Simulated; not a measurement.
Reactions of `[CH3][Al]([NH2])[Cl]`.

Gas-phase electronic energies from the program, PBE0-D4/def2-TZVP geometries. CCSD(T)/CBS adds triple-zeta CCSD(T) − MP2 to the extrapolated MP2 energy (def2 sets, frozen cores). DFT in def2-TZVPP. Elements past krypton have def2 core potentials. For Br, I, Sc, Te outer-core shells are correlated without core-valence functions, which leaves a few kJ/mol of doubt a bond. Scalar relativity is left out up to krypton. Each species was taken in one conformer, which may not be the lowest.

| reaction | RPA@PBE/def2-TZVPP (kJ/mol) | ωB97X-V (kJ/mol) | ωB97M-V (kJ/mol) | MP2/CBS(def2) (kJ/mol) | CCSD(T)/CBS(def2) (kJ/mol) |
| --- | --- | --- | --- | --- | --- |
| `[CH3][Al]([NH2])[Cl]` + `CO[CH2][AlH][OH]` → `C[O][Al]([NH2])[Cl]` + `C[CH2][AlH][OH]` | -166 | -165 | -164 | -178 | -171 |
| `[CH3][Al]([NH2])[Cl]` + `C=CCBr` → `[NH2][Al]([Cl])[Br]` + `C=CCC` | -156 | -163 | -161 | -167 | -164 |
| `[CH3][Al]([NH2])[Cl]` + `CNC[TeH]` → `C[NH][Al]([CH3])[Cl]` + `NC[TeH]` | 17 | 18 | 18 | 21 | 19 |
| `[CH3][Al]([NH2])[Cl]` + `ClCI` → `[NH2][Al]([Cl])[Cl]` + `CCI` | -192 | -195 | -193 | -201 | -197 |
| `[CH3][Al]([NH2])[Cl]` + `[NH2][Sc]([Cl])[Cl]` → `[CH3][Al]([NH2])[NH2]` + `[Cl][Sc]([Cl])[Cl]` | -11 | -8 | -9 | -11 | -11 |

Largest T1 diagnostic: 0.014, for `[NH2][Sc]([Cl])[Cl]`.

Wall times of runs on species here (4 to 12 atoms): PBE0-D4/def2-TZVPP single point (16 runs), 1.2 to 4.4 s each; PBE0-D4/def2-TZVP vibrational analysis (16 runs), 19 s to 3.3 min each. They ran on 2 to 4 threads of various Arm Neoverse and Intel Xeon processors (where recorded). Some hosts were shared with other jobs. The program was a development build.
